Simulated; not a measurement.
Values are calculated unless marked as measured or tabulated.
Removal energies from the curium ion Cm6+, [Rn] 5f4, by Delta-SCF beside the eigenvalue of the level emptied. Code: a radial shooting solver on a logarithmic mesh with Libxc functionals. Model: scalar-relativistic Kohn-Sham, PBE, spin-polarised, spherical densities, finite nucleus; Fermi nuclear charge, rms radius of each element as measured or else 0.836 A^(1/3) + 0.57 fm. Open shells are filled with parallel spins first.

removed from         final configuration  Delta-SCF (eV)  -eigenvalue (eV)
5f                              [Rn] 5f3          91.255            81.977
6p                          [Hg] 5f4 6p5          98.789            92.003
6s            [Xe] 4f14 5d10 5f4 6s1 6p6          133.60            125.82
5d             [Xe] 4f14 5d9 5f4 6s2 6p6          208.45            197.72

Timing: 5 timed runs behind this needed 0.33 to 0.34 s of wall time each (median 0.34 s), on one thread (processor not recorded).
